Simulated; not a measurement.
Correlation energies from several functionals, in hartree. Species: No2+ [Rn] 5f14; Mn2+ [Ar] 3d5; Fr [Rn] 7s1. All-electron calculation, non-relativistic Kohn-Sham, exchange-only B88, spin-polarised, spherical densities, point nucleus. Program: a radial shooting solver on a logarithmic mesh with Libxc functionals. Every spin shell is full or empty, so the densities are truly spherical. Functionals are evaluated on that one density, not self-consistently.

[
 {"functional": "PW92", "No2+": "-10.911", "Mn2+": "-1.9748", "Fr": "-9.0757"},
 {"functional": "VWN5", "No2+": "-10.953", "Mn2+": "-1.9849", "Fr": "-9.1116"},
 {"functional": "PZ", "No2+": "-10.924", "Mn2+": "-1.9635", "Fr": "-9.0863"},
 {"functional": "Chachiyo", "No2+": "-10.801", "Mn2+": "-1.9366", "Fr": "-8.9792"},
 {"functional": "LYP", "No2+": "-5.6076", "Mn2+": "-1.0326", "Fr": "-4.7023"},
 {"functional": "AM05", "No2+": "-10.339", "Mn2+": "-1.8122", "Fr": "-8.5618"},
 {"functional": "OP (B88)", "No2+": "-5.5374", "Mn2+": "-0.99649", "Fr": "-4.6116"},
 {"functional": "TPSS", "No2+": "-6.5772", "Mn2+": "-1.0070", "Fr": "-5.3620"},
 {"functional": "revTPSS", "No2+": "-6.6220", "Mn2+": "-1.0243", "Fr": "-5.4076"},
 {"functional": "SCAN", "No2+": "-6.6426", "Mn2+": "-1.0010", "Fr": "-5.3963"},
 {"functional": "r2SCAN", "No2+": "-6.6467", "Mn2+": "-1.0079", "Fr": "-5.4168"},
 {"functional": "B95", "No2+": "-8.2373", "Mn2+": "-1.1901", "Fr": "-6.6723"},
 {"functional": "Tao-Mo", "No2+": "-6.4645", "Mn2+": "-0.94627", "Fr": "-5.2466"}
]

Time and hardware: 3 timed runs behind this took 0.23 to 0.5 s of wall time each, on one thread (processor not recorded).
